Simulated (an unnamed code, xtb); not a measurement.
C2H8Ge2: which of two structures lies lower

Structure X is `[CH3]/[GeH]=[GeH]/[CH3]`, a singlet and structure Y is a singlet given by its coordinates. Both are isolated molecules in the gas phase, relaxed with r2SCAN-D4/def2-SVP.

X (Å):

```xyz
12

C     1.4877   -3.1160    0.8264
C    -0.0637    1.9586   -0.2581
Ge    1.5437   -1.3200    0.0318
Ge   -0.1193    0.1626    0.5367
H     1.0799   -3.0735    1.8461
H     2.5085   -3.5260    0.8724
H     0.8705   -3.7913    0.2149
H     1.8394   -1.4554   -1.4830
H    -0.4153    0.2979    2.0514
H    -1.0846    2.3680   -0.3049
H     0.5527    2.6343    0.3536
H     0.3448    1.9160   -1.2775
```

Y (Å):

```xyz
12

C     1.0191    0.5614    0.6794
C    -1.3830   -1.2007   -0.7964
Ge    0.4538   -0.5732   -0.7591
Ge    0.8966    2.0762   -0.7202
H    -1.4791   -2.1058   -0.1775
H    -1.6950   -1.4384   -1.8232
H    -2.0389   -0.4163   -0.3933
H    -0.6953    2.1279   -0.5875
H     0.5846    0.6561   -1.9067
H     2.0389    0.3755    1.0399
H     0.2990    0.6339    1.5044
H     1.4950   -1.5391   -1.3411
```

Close contacts (Å): C1–Ge3 1.92, C1–Ge4 2.07, C2–Ge3 1.94, Ge3–Ge4 2.69, C1–H10 1.10, C1–H11 1.10, C2–H5 1.10, C2–H6 1.10, C2–H7 1.10, Ge3–H9 1.69, Ge3–H12 1.53, Ge4–H8 1.60, Ge4–H9 1.88.

Problem. Estimate which is lower in electronic energy at CCSD(T)/def2-SVP + ΔMP2/def2-TZVPP, and by roughly how much.

Solution. The CCSD(T)/def2-SVP + ΔMP2/def2-TZVPP calculation puts structure X lower, by 5.7 kcal/mol.

How the difference moves with the method:

| level | geometry | E(Y) − E(X) (kcal/mol) | departure from the last row (kcal/mol) | job, with rough time for the two |
| --- | --- | --- | --- | --- |
| r2SCAN-D4/def2-SVP | r2SCAN-D4/def2-SVP | +6.2 | +0.5 | optimisation, 60 s |
| HF/def2-SVP | r2SCAN-D4/def2-SVP | +5.7 | −0.1 | part of the CCSD(T) run |
| MP2/def2-SVP | r2SCAN-D4/def2-SVP | +7.0 | +1.2 | part of the CCSD(T) run |
| CCSD(T)/def2-SVP | r2SCAN-D4/def2-SVP | +8.7 | +2.9 | single point |
| CCSD(T)/def2-SVP + ΔMP2/def2-TZVPP | r2SCAN-D4/def2-SVP | +5.7 |  | single point, 33 s |

The levels shown agree on the order. The largest departure from CCSD(T)/def2-SVP + ΔMP2/def2-TZVPP is that of CCSD(T)/def2-SVP, 2.9 kcal/mol. Levels run at GFN2-xTB geometries aren't shown. The last row adds to CCSD(T) the change of the MP2 difference between the two basis sets, here −2.9 kcal/mol.

With harmonic frequencies from r2SCAN-D4/def2-SVP (ideal gas, rigid rotor, one conformer each, 298.15 K, 1 atm): the zero-point term adds −1.4 kcal/mol; ΔH is +3.6 and ΔG +5.4 kcal/mol.

The correlated steps freeze 20 core orbitals; the filled d shell of Ge is correlated, in a basis made for valence electrons. Mirror images aren't counted in ΔG. Programs: unnamed code; the last row on 2 threads of Intel(R) Xeon(R) 6975P-C (Granite Rapids) on a shared host.

Cost: 14 timed runs behind this (inputs of 12 atoms), on 2 threads of Intel Xeon 6975P-C (Granite Rapids). The machines were shared, so the times are rough. The unnamed code was a development build.
